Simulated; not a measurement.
Isolated molecules relaxed with PBE0-D4/def2-TZVP; ΔE leaves out vibrations. CCSD(T)/CBS is the MP2 limit (def2-TZVPP, def2-QZVPP) plus CCSD(T) − MP2 in def2-TZVPP, frozen cores. This one scheme is used for every species. Functionals use def2-TZVPP. B3LYP here is the variant with VWN-RPA as its local correlation; programs differ in this.

`C[Si@H]1C[C@H]1F` + HCl → `C[Si@H]1C[C@H]1Cl` + H–F  (substitution at a C–F bond)

CCSD(T)/CBS gives -42.0 kJ/mol.

**Question.** Another level gave -49.3 kJ/mol. Which?
A. B3LYP/def2-TZVPP
B. PBE/def2-TZVPP
C. MP2/def2-TZVPP
D. PBE-D4/def2-TZVPP

**Answer.** C. MP2/def2-TZVPP -49.3, PBE -26.4, B3LYP -20.9, PBE-D4 -31.3 kJ/mol.

Largest T1 diagnostic among the species: 0.011.

The D4 term adds −8.1 kJ/mol with B3LYP and −4.3 kJ/mol with PBE0; it sums over pairs of atoms, weighted by their polarisabilities, and B3LYP, whose exchange is more repulsive, gets the larger term. From PBE to PBE0 (25 % exact exchange), in def2-TZVPP and without D4, ΔE moves by −3.7 kJ/mol.

CCSD(T)/CBS has its own doubt, a few kJ/mol and more with outer-core shells, so smaller differences from it don't rank the levels.

Wall-clock times of runs on species here (2 to 12 atoms): CCSD(T)/def2-QZVPP single point (2 runs), 0.75 to 0.95 s each on 2 threads; CCSD(T)/def2-TZVPP single point (4 runs), 0.25 s to 3.3 min each on 2 to 4 threads. They ran on Arm Neoverse V1 or Arm Neoverse V2 (where recorded). Some hosts were shared, so the times are rough. The program was a development build.
